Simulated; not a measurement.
Two structures of CH₉FOSi, closed shell, reached by relaxing down either side of one saddle point (PBE0-D4/def2-TZVP). Energies are electronic, without zero-point energy. Program: an electronic-structure code. Basis: def2-TZVPP and def2-QZVPP. Cores are frozen in the correlated methods. Extrapolation: Hartree–Fock as exp(−7.88 √X), correlation as X^−2.97. First:

```
13
angstrom
Si -0.4394 -1.1387 -0.4691
H -0.2127 -1.1965 1.0153
H -1.6107 -0.2599 -0.7111
H -0.8090 -2.5288 -0.8497
C 1.1047 -0.5629 -1.3309
H -0.1912 1.8953 1.4157
O 0.1226 2.0627 0.5195
H -0.7531 -0.1415 2.0962
F -0.9308 0.5488 2.7002
H 1.3546 0.4418 -0.9864
H 1.9406 -1.2331 -1.1199
H 0.9519 -0.5399 -2.4124
H -0.5274 2.6530 0.1328
```

Second:

```csv
atom,x (Å),y (Å),z (Å)
Si1,-0.7393,0.0406,-1.0400
H2,-0.2069,-1.8818,2.1578
H3,-1.2479,0.6479,-2.2995
H4,-1.5417,-1.1794,-0.7572
C5,1.0748,-0.3083,-1.1086
H6,0.1683,1.2535,1.4087
O7,-0.9509,1.1393,0.2064
H8,0.0899,-1.2144,2.3177
F9,0.8425,1.2298,2.0691
H10,1.6375,0.6050,-1.3139
H11,1.4254,-0.7187,-0.1594
H12,1.2920,-1.0303,-1.8999
H13,-1.8435,1.4169,0.4189
```

Which bonds change from the first to the second?

CH₆Si ([CH3][SiH3]) + H₂O + HF → CH₆OSi ([CH3][SiH2][OH]) + HF + H₂; bonds formed: Si1–O7, H2–H8, H6–F9; bonds broken: Si1–H2, H6–O7, H8–F9.

Give the saddle point's structure and its height above each. (An estimate is asked for; the value comes from the calculation.)

Computed: 129.5 kJ/mol above the first and 210.6 kJ/mol above the second (CCSD(T) at an estimated basis limit (MP2 extrapolated from triple and quadruple zeta, plus CCSD(T) − MP2 in triple zeta)).
Si1  (-0.468, -0.244, -0.482)
H2  (0.176, -0.731, 1.055)
H3  (-1.101, 0.541, -1.619)
H4  (-1.499, -1.296, -0.277)
C5  (1.176, -0.722, -1.228)
H6  (-0.592, 1.225, 1.510)
O7  (-0.623, 1.328, 0.467)
H8  (-0.029, -0.225, 1.934)
F9  (-0.336, 0.560, 2.671)
H10  (1.878, 0.109, -1.106)
H11  (1.607, -1.597, -0.739)
H12  (1.067, -0.908, -2.299)
H13  (-1.256, 1.959, 0.112)
(Å)

No T1 diagnostic of these runs exceeds 0.012.

Labels in which every atom is bracketed show which atoms are joined, not bond orders.

For scale, one of the runs: CCSD(T)/def2-TZVPP, 261 basis functions, launched by `dft run in.yaml --threads 8 --pin off --events-out ev --progress --plain --max-ram 19148MiB`. The run took 100 s on 8 CPU threads of an Arm Neoverse V1 (shared host), with 6.4 GiB of host memory at its peak.
